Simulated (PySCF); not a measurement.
Species: ZnMe2(py)2, C₁₂H₁₆N₂Zn (singlet state).
Structure used (PBE0-D3(BJ)/def2-SVP), in Å, numbered top down from 1:
```
atom  x, y, z in Å
Zn1    1.6078   -0.0167    0.8003
C2     1.3381    0.2111    2.7774
H3     1.7773    1.1598    3.1354
H4     1.8432   -0.5898    3.3461
H5     0.2879    0.2120    3.1294
C6     2.9875   -0.2586   -0.6383
H7     3.4933   -1.2369   -0.5451
H8     3.7836    0.5030   -0.5626
H9     2.6213   -0.2070   -1.6823
N10    0.2150    1.5507   -0.0464
C11   -0.6471    2.1786    0.7519
C12   -1.5636    3.1120    0.2749
C13   -1.5741    3.3968   -1.0888
C14   -0.6670    2.7424   -1.9192
C15    0.2124    1.8253   -1.3496
H16   -0.5887    1.9166    1.8129
H17   -2.2530    3.6047    0.9633
H18   -2.2798    4.1231   -1.4996
H19   -0.6363    2.9383   -2.9927
H20    0.9523    1.2867   -1.9501
N21    0.0293   -1.5274    0.2132
C22   -0.9577   -1.8415    1.0509
C23   -1.9525   -2.7594    0.7238
C24   -1.9086   -3.3691   -0.5279
C25   -0.8745   -3.0386   -1.4009
C26    0.0759   -2.1104   -0.9839
H27   -0.9366   -1.3354    2.0211
H28   -2.7421   -2.9915    1.4411
H29   -2.6701   -4.0971   -0.8184
H30   -0.7988   -3.4944   -2.3901
H31    0.9158   -1.8189   -1.6221
```

Definitions: NICS(0) = −σiso at the ring centroid; NICS(1) = −σiso and NICS(1)zz = −σzz at ±1 Å along the ring normal z. Level: GIAO B3LYP/pcSseg-1 (pcSseg-2 on Zn) (PySCF, non-relativistic, gas phase) on the PBE0-D3(BJ)/def2-SVP geometry, one conformer.

Ring bond lengths (Å): N10–C11 1.332, C11–C12 1.392, C12–C13 1.393, C13–C14 1.393, C14–C15 1.392, C15–N10 1.332; N21–C22 1.332, C22–C23 1.393, C23–C24 1.393, C24–C25 1.393, C25–C26 1.392, C26–N21 1.332.

**Question.** Give the NICS values of each ring in ppm.

**Answer.** 
```json
{"ring": "N10–C11–C12–C13–C14–C15", "type": "6-membered ring with N", "NICS(0)": "-7.6", "NICS(1), two faces": "-11.1 / -11.6", "NICS(1)zz, two faces": "-27.9 / -27.8", "rms pucker (Å)": "0.00", "centre to ring atoms, mean (Å)": "1.37"}
{"ring": "N21–C22–C23–C24–C25–C26", "type": "6-membered ring with N", "NICS(0)": "-7.6", "NICS(1), two faces": "-11.5 / -11.2", "NICS(1)zz, two faces": "-27.8 / -27.9", "rms pucker (Å)": "0.00", "centre to ring atoms, mean (Å)": "1.37"}
```

**Question.** What can be read from them?

**Answer.** 
- N10–C11–C12–C13–C14–C15: mean NICS(1)zz -27.8 ppm, shielded.
- N21–C22–C23–C24–C25–C26: mean NICS(1)zz -27.8 ppm, shielded.

**Question.** How do the values depend on the level or the medium?

**Answer.** 
```
                               level  NICS(0), N10–C11–C12–C13–C14–C15  mean NICS(1)zz, N10–C11–C12–C13–C14–C15  NICS(0), N21–C22–C23–C24–C25–C26  mean NICS(1)zz, N21–C22–C23–C24–C25–C26
B3LYP/pcSseg-1 (pcSseg-2 on Zn), gas                              -7.6                                    -27.8                              -7.6                                    -27.8
  PBE/pcSseg-1 (pcSseg-2 on Zn), gas                              -7.2                                    -27.2                              -7.3                                    -27.1
 PBE0/pcSseg-1 (pcSseg-2 on Zn), gas                              -7.7                                    -28.2                              -7.7                                    -28.2
```

The geometry is the same throughout.

Wall time of the runs with 31 atoms in the input: B3LYP/pcSseg-1 Zn:pcSseg-2 NMR shielding, 76 s; PBE/pcSseg-1 Zn:pcSseg-2 NMR shielding, 85 s; PBE0/pcSseg-1 Zn:pcSseg-2 NMR shielding, 1.7 min. They ran on 2 threads of Intel Xeon 6975P-C. This isn't a like-for-like benchmark. The hosts were shared with other jobs, which can slow a run.
